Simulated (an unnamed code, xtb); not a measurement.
One start relaxed at several levels (xtb for GFN2-xTB, else the unnamed code in def2-TZVP; the unnamed code runs restricted): C7H7 (charge +1) (intended: SMILES [CH+]1C=CC=CC=C1), force-field geometry of the drawing.

```xyz
14

C      1.1997     0.3965    -0.9843
C      1.4607    -0.6486    -0.1059
C      0.6217    -1.2053     0.8522
C     -0.6855    -0.8544     1.1686
C     -1.4765     0.1399     0.6050
C     -1.1556     1.0287    -0.4142
C      0.0354     1.1430    -1.1215
H      2.0115     0.6648    -1.6503
H      2.4491    -1.0874    -0.1776
H      1.0423    -2.0208     1.4289
H     -1.1492    -1.4325     1.9594
H     -2.4755     0.2346     1.0144
H     -1.9376     1.7250    -0.6944
H      0.0593     1.9164    -1.8803
```
Charge +1, spin multiplicity 1.

Bonds are judged by distance (1.2 times the sum of covalent radii, 1.32 for bridging hydrogen, 1.5 where pieces are held stiffly; atoms across a flat four-ring of two O, N, S or halogen bridges, and doubly bridged s-block atoms, are not joined).

```
level        first stationary point  lowering from it (kcal/mol)  final structure  point group  C–C bonds (Å)  C–H bonds (Å)  lowest mode (cm⁻¹)  rough cost (core-s, shared machine)
-----------  ----------------------  ---------------------------  ---------------  -----------  -------------  -------------  ------------------  -----------------------------------
GFN2-xTB                    minimum                          0.0       same bonds          D7h          1.391          1.084                 155                                    -
PBE0-D3(BJ)                 minimum                          0.0       same bonds          D7h              ?              ?                   ?                                  700
```

Question: Estimate the withheld PBE0-D3(BJ) entries.

Answer: 
- PBE0-D3(BJ), C–C bonds (Å): 1.389
- PBE0-D3(BJ), C–H bonds (Å): 1.086
- PBE0-D3(BJ), lowest mode (cm⁻¹): 216
